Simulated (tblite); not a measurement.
Parent: `[CH2:1]=[CH:2][Si@@:3]([OH:4])([SiH3:5])[CH:6]=[O:7]` with C1–C2–Si3–O4 -7°, C2–Si3–O4–H -96°, C2–Si3–C6–O7 120°, C3H8O2Si2.

Structures optimised with GFN2-xTB, isolated species. One conformer each, not checked by frequencies here.

```json
{"coordinate of the parent": "C1=C2", "value": "1.325 Å"}
{"coordinate of the parent": "C2–Si3", "value": "1.893 Å"}
{"coordinate of the parent": "Si3–O4", "value": "1.629 Å"}
{"coordinate of the parent": "Si3–Si5", "value": "2.311 Å"}
{"coordinate of the parent": "Si3–C6", "value": "1.923 Å"}
{"coordinate of the parent": "C6=O7", "value": "1.209 Å"}
{"coordinate of the parent": "C1–C2–Si3", "value": "124.4°"}
{"coordinate of the parent": "C2–Si3–O4", "value": "111.7°"}
{"coordinate of the parent": "C2–Si3–Si5", "value": "114.9°"}
{"coordinate of the parent": "C2–Si3–C6", "value": "103.7°"}
{"coordinate of the parent": "O4–Si3–Si5", "value": "107.3°"}
{"coordinate of the parent": "O4–Si3–C6", "value": "105.6°"}
{"coordinate of the parent": "Si5–Si3–C6", "value": "113.3°"}
{"coordinate of the parent": "Si3–C6–O7", "value": "120.9°"}
```

Problem. How does the shared frame change in `[CH2:1]=[CH:2][Si@@:3]([OH:4])([CH:5]=[O:6])[SiH2:7][NH:8][SiH3:9]` with C1–C2–Si3–O4 12°, C2–Si3–O4–H -179°, C2–Si3–C5–O6 89°, C2–Si3–Si7–N8 -89°, Si3–Si7–N8–Si9 177°, C3H11NO2Si3? Atoms pair as C1 = C1, C2 = C2, Si3 = Si3, O4 = O4, Si5 = Si7, C6 = C5, O7 = O6 (parent first).

Solution. 
```csv
parent,relative,value in the relative,change
C1=C2,C1=C2,1.324 Å,-0.001
C2–Si3,C2–Si3,1.885 Å,-0.008
Si3–O4,Si3–O4,1.638 Å,+0.009
Si3–Si5,Si3–Si7,2.304 Å,-0.007
Si3–C6,Si3–C5,1.930 Å,+0.007
C6=O7,C5=O6,1.210 Å,+0.001
C1–C2–Si3,C1–C2–Si3,124.4°,0.0
C2–Si3–O4,C2–Si3–O4,103.7°,-8.0
C2–Si3–Si5,C2–Si3–Si7,117.5°,+2.6
C2–Si3–C6,C2–Si3–C5,104.3°,+0.6
O4–Si3–Si5,O4–Si3–Si7,113.9°,+6.6
O4–Si3–C6,O4–Si3–C5,107.8°,+2.2
Si5–Si3–C6,Si7–Si3–C5,108.8°,-4.5
Si3–C6–O7,Si3–C5–O6,123.5°,+2.6
```

Of the parent's bonds, C2–Si3 and Si3–O4 change most and about equally (-0.008 to +0.009 Å). Bonds of the relative outside the shared frame: Si7–N8 1.725, N8–Si9 1.732 Å. Point group C1 → C1.

Problem. How does the shared frame change in `[CH2:1]=[CH:2][Si@@:3]([OH:4])([CH:5]=[O:6])[SiH2:7][C:8]#[N:9]` with C1–C2–Si3–O4 149°, C2–Si3–O4–H 99°, C2–Si3–C5–O6 -117°, C2–Si3–Si7–C8 -61°, C4H7NO2Si2? Atoms pair as C1 = C1, C2 = C2, Si3 = Si3, O4 = O4, Si5 = Si7, C6 = C5, O7 = O6 (parent first).

Solution. 
```tsv
parent	relative	value in the relative	change
C1=C2	C1=C2	1.325 Å	0.000
C2–Si3	C2–Si3	1.892 Å	-0.001
Si3–O4	Si3–O4	1.629 Å	0.000
Si3–Si5	Si3–Si7	2.313 Å	+0.002
Si3–C6	Si3–C5	1.926 Å	+0.003
C6=O7	C5=O6	1.208 Å	-0.001
C1–C2–Si3	C1–C2–Si3	124.4°	0.0
C2–Si3–O4	C2–Si3–O4	111.4°	-0.3
C2–Si3–Si5	C2–Si3–Si7	114.3°	-0.6
C2–Si3–C6	C2–Si3–C5	105.8°	+2.1
O4–Si3–Si5	O4–Si3–Si7	106.1°	-1.2
O4–Si3–C6	O4–Si3–C5	105.3°	-0.3
Si5–Si3–C6	Si7–Si3–C5	113.7°	+0.4
Si3–C6–O7	Si3–C5–O6	120.0°	-0.9
```

No shared bond changes by more than 0.004 Å. Bonds of the relative outside the shared frame: Si7–C8 1.869, C8≡N9 1.147 Å. Point group C1 → C1.

Problem. How does the shared frame change in `[CH2:1]=[CH:2][Si@:3]([OH:4])([CH:5]=[O:6])[SiH2:7][S:8][CH3:9]` with C1–C2–Si3–O4 0°, C2–Si3–O4–H -84°, C2–Si3–C5–O6 115°, C2–Si3–Si7–S8 59°, Si3–Si7–S8–C9 -179°, C4H10O2SSi2? Atoms pair as C1 = C1, C2 = C2, Si3 = Si3, O4 = O4, Si5 = Si7, C6 = C5, O7 = O6 (parent first).

Solution. 
```
    parent    relative  value in the relative  change
     C1=C2       C1=C2                1.325 Å   0.000
    C2–Si3      C2–Si3                1.891 Å  -0.002
    Si3–O4      Si3–O4                1.626 Å  -0.003
   Si3–Si5     Si3–Si7                2.295 Å  -0.016
    Si3–C6      Si3–C5                1.925 Å  +0.002
     C6=O7       C5=O6                1.208 Å  -0.001
 C1–C2–Si3   C1–C2–Si3                 124.4°     0.0
 C2–Si3–O4   C2–Si3–O4                 113.4°    +1.7
C2–Si3–Si5  C2–Si3–Si7                 116.1°    +1.2
 C2–Si3–C6   C2–Si3–C5                 104.5°    +0.8
O4–Si3–Si5  O4–Si3–Si7                 100.5°    -6.8
 O4–Si3–C6   O4–Si3–C5                 107.4°    +1.8
Si5–Si3–C6  Si7–Si3–C5                 115.0°    +1.7
 Si3–C6–O7   Si3–C5–O6                 120.8°    -0.1
```

Of the parent's bonds, Si3–Si5 changes most (-0.016 Å). Bonds of the relative outside the shared frame: Si7–S8 2.151, S8–C9 1.815 Å. Point group C1 → C1.

Problem. How does the shared frame change in `[CH:1]#[C:2][SiH2:3][Si@:4]([OH:5])([CH:6]=[CH2:7])[CH:8]=[O:9]` with C2–Si3–Si4–O5 -173°, Si3–Si4–O5–H 139°, Si3–Si4–C6–C7 119°, Si3–Si4–C8–O9 -117°, C5H8O2Si2? Atoms pair as C1 = C7, C2 = C6, Si3 = Si4, O4 = O5, Si5 = Si3, C6 = C8, O7 = O9 (parent first).

Solution. 
| parent | relative | value in the relative | change |
| --- | --- | --- | --- |
| C1=C2 | C7=C6 | 1.325 Å | 0.000 |
| C2–Si3 | C6–Si4 | 1.891 Å | -0.002 |
| Si3–O4 | Si4–O5 | 1.630 Å | +0.001 |
| Si3–Si5 | Si4–Si3 | 2.314 Å | +0.003 |
| Si3–C6 | Si4–C8 | 1.922 Å | -0.001 |
| C6=O7 | C8=O9 | 1.210 Å | +0.001 |
| C1–C2–Si3 | C7–C6–Si4 | 124.9° | +0.5 |
| C2–Si3–O4 | C6–Si4–O5 | 112.5° | +0.8 |
| C2–Si3–Si5 | C6–Si4–Si3 | 114.2° | -0.7 |
| C2–Si3–C6 | C6–Si4–C8 | 104.0° | +0.3 |
| O4–Si3–Si5 | O5–Si4–Si3 | 106.9° | -0.4 |
| O4–Si3–C6 | O5–Si4–C8 | 106.1° | +0.5 |
| Si5–Si3–C6 | Si3–Si4–C8 | 113.0° | -0.3 |
| Si3–C6–O7 | Si4–C8–O9 | 121.0° | +0.1 |

No shared bond changes by more than 0.004 Å. Bonds of the relative outside the shared frame: C1≡C2 1.203, C2–Si3 1.853 Å. Point group C1 → C1.

Problem. How does the shared frame change in `[CH2:1]=[CH:2][Si@:3]([OH:4])([CH:5]=[O:6])[SiH2:7][CH2:8][F:9]` with C1–C2–Si3–O4 -7°, C2–Si3–O4–H -90°, C2–Si3–C5–O6 116°, C2–Si3–Si7–C8 48°, Si3–Si7–C8–F9 43°, C4H9FO2Si2? Atoms pair as C1 = C1, C2 = C2, Si3 = Si3, O4 = O4, Si5 = Si7, C6 = C5, O7 = O6 (parent first).

Solution. 
```tsv
parent	relative	value in the relative	change
C1=C2	C1=C2	1.325 Å	0.000
C2–Si3	C2–Si3	1.894 Å	+0.001
Si3–O4	Si3–O4	1.629 Å	0.000
Si3–Si5	Si3–Si7	2.314 Å	+0.003
Si3–C6	Si3–C5	1.928 Å	+0.005
C6=O7	C5=O6	1.208 Å	-0.001
C1–C2–Si3	C1–C2–Si3	124.5°	+0.1
C2–Si3–O4	C2–Si3–O4	112.7°	+1.0
C2–Si3–Si5	C2–Si3–Si7	115.6°	+0.7
C2–Si3–C6	C2–Si3–C5	103.8°	+0.1
O4–Si3–Si5	O4–Si3–Si7	104.3°	-3.0
O4–Si3–C6	O4–Si3–C5	106.8°	+1.2
Si5–Si3–C6	Si7–Si3–C5	113.6°	+0.3
Si3–C6–O7	Si3–C5–O6	120.7°	-0.2
```

Of the parent's bonds, Si3–C6 changes most (+0.005 Å). Bonds of the relative outside the shared frame: Si7–C8 1.925, C8–F9 1.386 Å. Point group C1 → C1.

All values are computed, not measured.

Cost: 6 timed runs behind this (GFN2-xTB geometry optimisation; inputs of 15 to 20 atoms) needed 0.69 to 3.7 s of wall time each (median 1.1 s), on one thread of Arm Neoverse N1 or Arm Neoverse V1. The hosts were shared, so the times are rough.
